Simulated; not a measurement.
All-electron atom: Bh IV in [Xe] 4f14 5d10 5f14 6s1 6p6 6d4 6f1 (not the ground configuration). Method: non-relativistic Kohn-Sham, exchange-only LDA, spin-unpolarised, spherical densities, point nucleus; relativity is left out, which matters for an element this heavy; computed with a radial shooting solver on a logarithmic mesh with Libxc functionals.

Radial electron density D(r) = 4 pi r^2 rho(r):

```
   r/bohr * D(r) (the largest magnitude, 202, reaches the edge; | marks zero)
 0.002007 |       *
 0.002764 |            *
 0.003836 |                   *
 0.005283 |                           *
 0.007334 |                                  *
   0.0101 |                                     *
  0.01402 |                                    *
  0.01931 |                                   *
   0.0268 |                                          *
  0.03691 |                                                     *
  0.05083 |                                                     *
  0.07057 |                                                *
  0.09718 |                                                      *
   0.1349 |                                                 *
   0.1858 |                                       *
   0.2579 |                                          *
   0.3552 |                       *
    0.493 |                *
    0.679 |               *
    0.935 |       *
    1.298 |   *
    1.787 | *
    2.481 *
    3.417 *
    4.744 *
    6.533 *
    9.068 *
```

D(r) has 5 maxima, at r = 0.0107, 0.0437, 0.108, 0.240, 0.569 bohr, and minima at 0.0177, 0.0700, 0.181, 0.444 bohr, inside which lie 1.88, 11.38, 31.56, 61.91 electrons.

Run time: the calculation behind this took 0.21 s on one thread (processor not recorded).
